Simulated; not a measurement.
Task: Coulomb parameter of the 5f shell of the americium ion Am+ in the model configuration [Rn] 5f6 6d1 7s1, as a second difference U = [E(n + 0.25) + E(n - 0.25) - 2 E(n)] / (0.25)^2 with all orbitals relaxed. "Bare": the charge of the atom changes with n. "Screened": the 6d shell takes up the change at fixed total charge, which measures U(5f,5f) + U(6d,6d) - 2 U(5f,6d). All-electron calculation, Dirac Kohn-Sham, BLYP, spin-unpolarised, spherical densities, finite nucleus; open shells are shared between the two j in proportion to 2j + 1; Fermi nuclear charge, rms radius 5.9048 fm. Program: a radial shooting solver on a logarithmic mesh with Libxc functionals. Estimate both.

Result: U(bare) = 11.700 eV, U(screened by 6d) = 2.517 eV, against the Slater integral F0(5f,5f) = 19.192 eV with frozen orbitals.

Run times: 5 timed runs behind this took 0.18 to 0.2 s of wall time each (median 0.19 s), on one thread (processor not recorded).
